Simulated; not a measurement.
The gradient vanishes at this geometry of Ge2H10Si2 (drawn as [SiH3][SiH]([GeH3])[GeH3]) (point group C1).

```xyz
14

Si    -0.5368     1.4550    -1.6513
Si    -0.5209    -0.3412    -0.1347
Ge     1.4475    -1.7010    -0.4343
Ge    -0.6703     0.4339     2.1330
H     -1.7671     2.2698    -1.4907
H     -0.4768     0.9554    -3.0477
H      0.6411     2.3252    -1.4109
H     -1.7126    -1.1923    -0.4014
H      2.3562    -1.1251    -1.5384
H      2.2754    -1.7715     0.8640
H      1.0615    -3.1378    -0.8346
H      0.5437     1.3180     2.4793
H     -0.6919    -0.7545     3.1143
H     -1.9489     1.2662     2.3535
```
Charge 0, spin multiplicity 1.

Q: Minimum or saddle, according to B3LYP (VWN5)/def2-TZVP, restricted?

A: First-order saddle, 74i cm⁻¹. Harmonic wavenumbers (cm⁻¹): 74i, 69, 76, 81, 98, 105, 268, 369, 409, 418, 433, 444, 513, 535, 549, 688, 705, 796, 816, 880, 883, 885, 887, 895, 949, 950, 2111, 2114, 2118, 2122, 2122, 2124, 2185, 2210, 2219, 2221. The lowest imaginary mode moves mainly H11, H9, H10. Stepping along it and relaxing lowers the energy by 0.63 kcal/mol: the bonds are kept (that point against this one: another conformation, H–Ge–Si–Si torsions 58/62/179° against 2/58/62/119/121/179°), and the point group is then Cs (minimum).
